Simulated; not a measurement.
Ideal-gas functions of `O[SiH]1[NH][SbH]1` at 800 K and 1 bar, from a frequency run at PBE0-D4/def2-TZVP.

Molar mass 183.88 g/mol, point group C1 (symmetry number 1), electronic degeneracy 1, moments of inertia 55.195, 321.448, 343.811 u Å². Harmonic wavenumbers (cm⁻¹, unscaled): 54, 178, 223, 292, 329, 481, 506, 663, 676, 763, 846, 881, 893, 1028, 1887, 2203, 3683, 3911.

Use S(trans) = R[1.5 ln M + 2.5 ln T − 1.1517]; rotational temperatures θ = 24.2544 K / I; S(rot) = R[ln(√π/σ · √(T³/θAθBθC)) + 1.5]; for each mode x = 1.438777 ν̃/T, S = R[x/(eˣ − 1) − ln(1 − e⁻ˣ)] and H = RT x/(eˣ − 1); 1 cm⁻¹ = 0.0119627 kJ/mol; R = 8.31446 J/(mol·K).

Problem. By hand: the entropy, in J/(mol·K).

Solution. Translation 194.4. Rotation: θ = 0.4394, 0.0755, 0.0705 K, giving 125.8. Vibration, mode by mode: 27.71, 17.82, 15.97, 13.76, 12.80, 9.77, 9.38, 7.33, 7.18, 6.31, 5.58, 5.31, 5.21, 4.30, 1.26, 0.80, 0.08, 0.06, in all 150.6. Electronic 0.0. Sum 470.8 J/(mol·K).

Problem. By hand: H − E and G − E in kJ/mol, counted from the electronic energy.

Solution. Zero-point energy ½ × 19497 × 0.0119627 = 116.6; thermal vibration 57.5; translation, rotation and pV give 4 RT = 26.6. H − E = 200.7 kJ/mol, and G − E = 200.7 − 800 × 470.8/1000 = -175.9 kJ/mol.

Vibration gives 32 % of the entropy, 27.7 J/(mol·K) of it from the mode under 150 cm⁻¹: soft modes count most, and the harmonic formula is weakest for them. The sum counts one conformer and one mirror image; others add a mixing term.

Wall times of runs on this molecule (8 atoms): PBE0-D4/def2-TZVP relaxation, 2.4 min; PBE0-D4/def2-TZVP vibrational analysis, 3.6 min. They ran on 4 threads (processor not recorded). The program was a development build.
